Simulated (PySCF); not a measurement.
C8H9F (charge +1 and doublet state).
Structure used (GFN2-xTB), in Å, numbered top down from 1:
```xyz
18
C8H9F angstrom
C      2.5289   -0.5895    0.4846
C      1.6271    0.4329   -0.1621
C      0.1708    0.2298   -0.1232
C     -0.6618    1.2099   -0.7312
C     -2.0247    1.0799   -0.7333
C     -2.5936   -0.0483   -0.1204
F     -3.8975   -0.1864   -0.1178
C     -1.8004   -1.0362    0.4926
C     -0.4371   -0.8917    0.4878
H      3.5668   -0.2888    0.3710
H      2.3201   -0.6926    1.5498
H      2.4110   -1.5745    0.0325
H      1.8397    1.4324    0.2560
H      1.9204    0.5729   -1.2174
H     -0.2066    2.0708   -1.1985
H     -2.6685    1.8159   -1.1906
H     -2.2815   -1.8861    0.9530
H      0.1781   -1.6440    0.9554
```

The hyperfine couplings belong to this conformer and change with its torsions.

Identity: `CCC1=CC=C(F)[CH][CH+]1` [radical] (charge +1).

Computed, not measured: UKS B3LYP, pcH-1 on C F H, non-relativistic, mean-field spin-orbit, GIAO in PySCF. The structure is a single GFN2-xTB conformer in the gas phase; no vibrational or solvent corrections. Couplings are sensitive to structure, and on GFN2-xTB geometries they can be far from those on DFT ones, by a factor of two or more for some ions and for spin on atoms past the first row.

What are Nα, Nβ and the exact ⟨S²⟩?

Nα = 33, Nβ = 32 (65 in all), and S(S+1) = 0.75 for S = 1/2.

Mulliken spin populations, one withheld:

| atom | bound to | population |
| --- | --- | --- |
| C1 | C2, H10, H11, H12 | -0.0017 |
| C2 | C1, C3, H13, H14 | -0.0134 |
| C3 | C2, C4, C9 | +0.3792 |
| C4 | C3, C5, H15 | +0.0723 |
| C5 | C4, C6, H16 | -0.0079 |
| C6 | C5, F7, C8 | +0.3313 |
| F7 | C6 | ? |
| C8 | C6, C9, H17 | +0.0622 |
| C9 | C8, C3, H18 | +0.0180 |
| H10 | C1 | -0.0004 |
| H11 | C1 | +0.0043 |
| H12 | C1 | +0.0043 |
| H13 | C2 | +0.0433 |
| H14 | C2 | +0.0438 |
| H15 | C4 | -0.0044 |
| H16 | C5 | -0.0013 |
| H17 | C8 | -0.0040 |
| H18 | C9 | -0.0024 |

Complete the table.

The populations add up to Nα − Nβ = 1, and the others sum to 0.9232, so F7 holds +0.077.

Sum the populations by element and by sign.

Carbon +0.84, hydrogen +0.08, fluorine +0.08. The positive populations sum to 1.04, the negative ones to -0.04.

The run gives ⟨S²⟩ = 0.7577. What does that say of the overlap of α and β orbitals, and of the weight of higher spin?

Σ|⟨iα|jβ⟩|² over occupied orbitals = Nβ − [⟨S²⟩ − S(S+1)] = 32 − 0.0077 = 31.9923. If the quartet state (S + 1) were the only admixture, its weight would be 0.0077/(2S + 2) = 0.26 %.

What Fermi-contact NMR shifts do the couplings of C1, C2, C3, C4/C9, C5/C8, C6, H10/H11/H12 imply at 350 K (Curie law, g = gₑ)?

δ = a_FC·h·gₑ μB S(S+1)/(3 g_N μN kT), with k/h = 20836.6 MHz/K:

```csv
nuclei,isotope,a_FC (MHz),g_N,contact shift (ppm)
C1,13C,-1.46,1.4048,-131
C2,13C,-14.57,1.4048,-1307
C3,13C,23.79,1.4048,+2134
C4/C9,13C,-6.01,1.4048,-540
C5/C8,13C,-7.82,1.4048,-701
C6,13C,23.48,1.4048,+2107
H10/H11/H12,1H,4.71,5.5857,+106
```

All at the stated temperature. Entries for several nuclei are means.

Means are taken over nuclei equivalent by connectivity, which assumes that they swap fast. The three 1H nuclei of mean +4.7 MHz run from -1.2 to 7.7 MHz in the frozen geometry. The 13C value of -7.8 MHz is a mean of couplings from -10.8 to -4.9 MHz in this one geometry, not an average over conformers. The 13C value of -6.0 MHz is a mean of couplings from -8.9 to -3.1 MHz in this one geometry, not an average over conformers.

The spin density at the nucleus, in bohr⁻³, is negative for C2 (-0.0130), C5/C8 (-0.0070) and C4/C9 (-0.0053), for instance. A restricted open-shell determinant has no negative spin density anywhere; here it arises because α and β orbitals differ (spin polarisation).

C8, the radical centre as drawn in `CCC1=CC=C(F)[CH][CH+]1`, holds a spin population of +0.06 out of 1.

Timing: the PySCF run behind this (18 atoms in its input) took 2.4 min on one thread (processor not recorded).
